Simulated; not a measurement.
Reactions of `CC[NH][GeH3]`.

Isolated molecules relaxed with PBE0-D4/def2-TZVP; ΔE leaves out vibrations. CCSD(T)/CBS is the MP2 limit (def2-TZVPP, def2-QZVPP) plus CCSD(T) − MP2 in def2-TZVPP, frozen cores. This one scheme is used for every species. Functionals use def2-TZVPP. For Ge outer-core shells are correlated without core-valence functions, which leaves a few kJ/mol of doubt a bond. Scalar relativity is left out up to krypton. Each species was taken in one conformer, which may not be the lowest. Close contacts that the SMILES don't draw, and that count in the energies: S···Al 2.51 Å in `CC[SiH]([AlH2])S`.

```csv
reaction,CCSD(T)/CBS(def2) (kJ/mol)
`CC[NH][GeH3]` → `[CH3][GeH2][CH2]N`,-1
`CC[NH][GeH3]` + `[AlH2][SiH2]S` → `CC[SiH]([AlH2])S` + `[NH2][GeH3]`,?
`CC[NH][GeH3]` + `CC[SiH2]S` → `CC[SiH2]SC` + `C[NH][GeH3]`,22
`CC[NH][GeH3]` + `N=C1O[SiH2]1` → `[GeH3]/[N]=C1\O[SiH2]1` + `CCN`,-12
`CC[NH][GeH3]` + `[NH2][AlH][OH]` → `C[O][AlH][NH2]` + `C[NH][GeH3]`,73
`CC[NH][GeH3]` → `C[NH][GeH2][CH3]`,-25
`CC[NH][GeH3]` → `C[N](C)[GeH3]`,36
`CC[NH][GeH3]` + H₂ → `C[NH][GeH3]` + CH₄,-58
`CC[NH][GeH3]` + CH₃SH → `C[S][GeH3]` + `CCN`,?
`CC[NH][GeH3]` → `CN[CH2][GeH3]`,?
```

Problem. Fill in the missing values. (Best estimate.)

Solution. The program gave: `CC[NH][GeH3]` + `[AlH2][SiH2]S` → `CC[SiH]([AlH2])S` + `[NH2][GeH3]`: -76.0 kJ/mol; `CC[NH][GeH3]` + CH₃SH → `C[S][GeH3]` + `CCN`: -43.3 kJ/mol; `CC[NH][GeH3]` → `CN[CH2][GeH3]`: +54.6 kJ/mol.

Largest T1 diagnostic: 0.017, for `N=C1O[SiH2]1`.

Wall-clock times of runs on species here (2 to 15 atoms): PBE0-D4/def2-TZVPP single point (20 runs), 0.05 to 6.5 s each on 2 to 4 threads, plus one NVIDIA H100 GPU for one of the runs; PBE0-D4/def2-TZVP vibrational analysis (15 runs), 0.15 s to 3.4 min each on 2 to 4 threads, plus one NVIDIA H100 GPU for one of the runs. They ran on various AMD EPYC, Arm Neoverse and Intel Xeon processors (where recorded). Some hosts and some GPUs were shared, and the program was a development build.
